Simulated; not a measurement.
Starting geometry of a relaxation: SnH3, start shape: pyramidal, angles summing to 284°.

```xyz
4

Sn     0.0000     0.0000     0.6491
H      1.3851     0.0000    -0.2164
H     -0.6925     1.1995    -0.2164
H     -0.6925    -1.1995    -0.2164
```
Charge 0, spin multiplicity 2.

Method: frozen-core CCSD(T)/def2-TZVP with def2 ECPs, unrestricted as run.

After 6 energy evaluations the energy has fallen by 13.1 kcal/mol and the intended bonds are there, in a shape that is pyramidal, angles summing to 330°. The end point (C3v): minimum.

Final distances Sn1–H2 1.705 Å, Sn1–H3 1.705 Å, Sn1–H4 1.705 Å; angles at Sn1 110, 110, 110°.

At the end point <S²> of the reference = 0.75. Frozen orbitals beyond the core potentials: 4. Spin–orbit coupling is left out, which matters for heavy atoms. Bonds are judged by distance (1.2 times the sum of covalent radii, 1.32 for bridging hydrogen, 1.5 where pieces are held stiffly; atoms across a flat four-ring of two O, N, S or halogen bridges, and doubly bridged s-block atoms, are not joined).
